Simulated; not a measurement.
A structure relaxed at PBE-D4/def2-SVP, charge 0, singlet:

```
atom   x (Å)   y (Å)   z (Å)
 Al1   0.056  -0.094  -0.626
  C2  -1.538   0.845   0.012
  H3  -1.257   1.803   0.501
  H4  -2.071   0.245   0.781
  H5  -2.253   1.075  -0.803
  C6   1.490  -0.761   0.527
  H7   1.112  -1.570   1.190
  H8   1.870   0.041   1.196
  H9   2.346  -1.167  -0.049
Cl10   0.243  -0.417  -2.728
```

Problem. Give its formula, name or SMILES and point group.

Solution. AlMe2Cl (C2H6AlCl). Point group C2 (tolerance 0.1 Å).

Problem. Summarise the bond lengths by kind (pairs closer than 1.2 times the sum of covalent radii, bridged metal pairs left out).

Solution. 2 × Al–C 1.96 Å; 1 × Al–Cl 2.13 Å; 6 × C–H 1.11 Å.

Cost: the PBE-D4/def2-SVP relaxation behind this (10 atoms in its input) took 4.2 s of wall time on 4 threads of Arm Neoverse V1. The host was shared, and the program was a development build.
